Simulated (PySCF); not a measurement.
IRb, singlet, geometry from GFN2-xTB (such geometries of metal compounds can be far from the true shape) (core potentials on I, Rb); PySCF with PBE0/def2-SVPD, IEF-PCM(2-propanol).

Input for PySCF:
```python
from pyscf import gto, scf, dft, solvent

mol = gto.M(
    atom='''
Rb   -0.00000000   -0.00000000   -1.91534886
I     0.00000000    0.00000000    1.33713034
''',
    basis='def2-svpd',
    ecp={'I': 'def2-svpd', 'Rb': 'def2-svpd'},
    verbose=4,
)

mf = dft.RKS(mol)
mf.xc = 'pbe0'
mf = mf.PCM()
mf.with_solvent.method = 'IEF-PCM'
mf.with_solvent.eps = 19.264
mf.with_solvent.vdw_scale = 1.0
mf.kernel()
```

The log (banner, timings and long lists left out):

```
PySCF version 2.14.0

[INPUT] verbose = 4
[INPUT] num. atoms = 2
[INPUT] num. electrons = 34
[INPUT] charge = 0
[INPUT] spin (= nelec alpha-beta = 2S) = 0
[INPUT] symmetry False subgroup None
[INPUT] Mole.unit = angstrom
[INPUT] Symbol           X                Y                Z      unit          X                Y                Z       unit  Magmom
[INPUT]  1 Rb     0.000000000000   0.000000000000  -1.915348860000 AA    0.000000000000   0.000000000000  -3.619484778398 Bohr   0.0
[INPUT]  2 I      0.000000000000   0.000000000000   1.337130340000 AA    0.000000000000   0.000000000000   2.526810135447 Bohr   0.0

nuclear repulsion = 36.6074201049464
number of shells = 24
number of NR pGTOs = 108
number of NR cGTOs = 62
basis = def2-svpd
ecp = {'I': 'def2-svpd', 'Rb': 'def2-svpd'}

******** <class 'pyscf.solvent._attach_solvent.PCMRKS'> ********
method = PCMRKS
initial guess = minao
damping factor = 0
level_shift factor = 0
DIIS = <class 'pyscf.scf.diis.CDIIS'>
diis_start_cycle = 1
diis_space = 8
diis_damp = 0
SCF conv_tol = 1e-09
SCF conv_tol_grad = None
SCF max_cycles = 50
direct_scf = True
direct_scf_tol = 1e-13
XC library pyscf.dft.libxc version 7.1.2
    S. Lehtola, C. Steigemann, M. J. T. Oliveira, and M. A. L. Marques,  SoftwareX 7, 1–5 (2018)
XC functionals = pbe0
    C. Adamo and V. Barone,  J. Chem. Phys. 110, 6158 (1999)
    M. Ernzerhof and G. E. Scuseria,  J. Chem. Phys. 110, 5029 (1999)
radial grids:
    Treutler-Ahlrichs [JCP 102, 346 (1995); DOI:10.1063/1.469408] (M4) radial grids

becke partition: Becke, JCP 88, 2547 (1988); DOI:10.1063/1.454033
pruning grids: <function nwchem_prune>
grids dens level: 3
symmetrized grids: False
atomic radii adjust function: <function treutler_atomic_radii_adjust>
small_rho_cutoff = 0
******** <class 'pyscf.solvent.pcm.PCM'> (In testing) ********

WARN: PCM is an experimental feature. It is still in testing.
Features and APIs may be changed in the future.

lebedev_order = 29 (302 grids per sphere)
eps = 19.264
frozen = False
Set gradient conv threshold to 3.16228e-05
Initial guess from minao.
tot grids = 43872
PCM E_diel = -0.501688227321333
Solvent Energy = -0.501688227321333
init E= -287.967601932041
  HOMO = -0.811684600143533  LUMO = -0.153773974151372  gap/eV = 17.90266
PCM E_diel = -0.0587136669056998
Solvent Energy = -0.0587136669056998
cycle= 1 E= -320.475138992907  delta_E= -32.5  |g|=  2.9  |ddm|= 9.16
  HOMO = -0.00699239944055073  LUMO = 0.00775010053191058  gap/eV = 0.40116
PCM E_diel = -0.301188389455057
Solvent Energy = -0.301188389455057
cycle= 2 E= -319.775177304077  delta_E=  0.7  |g|= 2.61  |ddm|= 8.27
  HOMO = -0.348244105891386  LUMO = -0.0533838610420325  gap/eV = 8.02356
PCM E_diel = -0.0455412961213624
Solvent Energy = -0.0455412961213624
cycle= 3 E= -321.820589468028  delta_E= -2.05  |g|= 0.532  |ddm|= 4.06
  HOMO = -0.21860465678945  LUMO = -0.0281694211444075  gap/eV = 5.18201
PCM E_diel = -0.0354362753528791
Solvent Energy = -0.0354362753528791
cycle= 4 E= -321.922714713187  delta_E= -0.102  |g|= 0.077  |ddm|= 1.32
  HOMO = -0.242483024018536  LUMO = -0.0234406799393225  gap/eV = 5.96045
PCM E_diel = -0.0368023883536279
Solvent Energy = -0.0368023883536279
cycle= 5 E= -321.924451768142  delta_E= -0.00174  |g|= 0.0142  |ddm|= 0.128
  HOMO = -0.245157630953191  LUMO = -0.0234609232129213  gap/eV = 6.03267
PCM E_diel = -0.0375798161861723
Solvent Energy = -0.0375798161861723
cycle= 6 E= -321.924529606955  delta_E= -7.78e-05  |g|= 0.00298  |ddm|= 0.0261
  HOMO = -0.245651276632628  LUMO = -0.0234413076964817  gap/eV = 6.04664
PCM E_diel = -0.0376390523974082
Solvent Energy = -0.0376390523974082
cycle= 7 E= -321.924533855389  delta_E= -4.25e-06  |g|= 0.000491  |ddm|= 0.00729
  HOMO = -0.245600488045141  LUMO = -0.0233736980253427  gap/eV = 6.04710
PCM E_diel = -0.0376748804979009
Solvent Energy = -0.0376748804979009
cycle= 8 E= -321.924533999078  delta_E= -1.44e-07  |g|= 0.000127  |ddm|= 0.00139
  HOMO = -0.245578279333236  LUMO = -0.0233690720256474  gap/eV = 6.04662
PCM E_diel = -0.0376800923332284
Solvent Energy = -0.0376800923332284
cycle= 9 E= -321.924534009005  delta_E= -9.93e-09  |g|= 1.27e-05  |ddm|= 0.000618
  HOMO = -0.245581317220971  LUMO = -0.0233703861832462  gap/eV = 6.04667
PCM E_diel = -0.0376805664192747
Solvent Energy = -0.0376805664192747
cycle= 10 E= -321.924534009087  delta_E= -8.2e-11  |g|= 9.2e-07  |ddm|= 4.94e-05
  HOMO = -0.245581499836733  LUMO = -0.0233705065346523  gap/eV = 6.04667
PCM E_diel = -0.0376805968797244
Solvent Energy = -0.0376805968797244
Extra cycle  E= -321.924534009087  delta_E= -3.41e-13  |g|= 2.43e-07  |ddm|= 3.03e-06
converged SCF energy = -321.924534009087
```
